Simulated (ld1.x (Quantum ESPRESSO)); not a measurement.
Values are calculated unless marked as measured or tabulated.
# Hardness and transferability of assorted potentials

Generated with ld1.x 7.5 (TM, RRKJ, ultrasoft, PAW), atompaw 4.2 or ONCVPSP 4.0.1. The cutoff is in Ry: for ld1.x and atompaw files where the sum of valence levels is converged to 10 mRy in a Bessel basis, for ONCV files where the hardest occupied wave has 1 mHa per electron of residual kinetic energy. The error is the largest all-electron minus pseudo excitation energy over each file’s own test configurations (ionisations up to +4, promotions, holes and added fractions of an electron), all of which were solved. The labels leave out finer settings (local radius, basis sizes, second energies), which also bear on the numbers. Spin-polarised tests are not counted. The rows are a selection from randomly drawn settings: files with unsolved tests, undetermined cutoffs or missed reference levels are left out.

A true bound ghost makes a file unfit for plane-wave use even where its test errors are small: the radial tests pick states by their node count and pass the ghost by.

| element | potential | cutoff (Ry) | largest error (meV) | bound ghosts |
| --- | --- | --- | --- | --- |
| Be | TM, PBEsol, non-relativistic, rc 1.55/4.20 (sp), local s, core correction yes, reference 2s1 2p1 | 8 | +74 | none |
| Te | ultrasoft, PBEsol, scalar-relativistic, rc 1.85/1.95/1.25 (spd), local smoothed, core correction yes, reference 4d10 5s1.5 5p4.5 | 100 | -137 | s, p |
| Re | TM, PBEsol, scalar-relativistic, rc 2.80/2.70/1.60 (spd), local s, core correction no, reference 5d5 6s1.75 6p0 | 35 | -51 | none |
| Po | TM, LDA (PZ), non-relativistic, rc 1.90/2.20 (sp), local s, core correction no, reference 6s1.75 6p4.25 | 21 | +277 | none |

Q: Fill in the row for O: TM semilocal, PBE, scalar-relativistic, rc 0.90/1.60/1.40 (spd), local d, core correction yes, reference 2s2 2p2.5.

A: cutoff 80 Ry, largest error +417 meV, bound ghosts: none.

Q: Fill in the row for K: TM, PBEsol, scalar-relativistic, rc 1.75/2.10/2.35 (spd), local smoothed, core correction no, reference 3s2 3p6 3d0 4s0 4p0.

A: cutoff 30 Ry, largest error +213 meV, bound ghosts: none.

Q: Fill in the row for Re: TM, BLYP, scalar-relativistic, rc 1.85/1.80/2.35 (spd), local smoothed, core correction yes, reference 5s2 5p6 5d5 6s0 6p0.

A: cutoff 45 Ry, largest error -3092 meV, bound ghosts: none.

Time and hardware: 7 timed runs behind this took 0.78 to 5.1 s of wall time each (median 2.3 s), on one thread (processor not recorded).
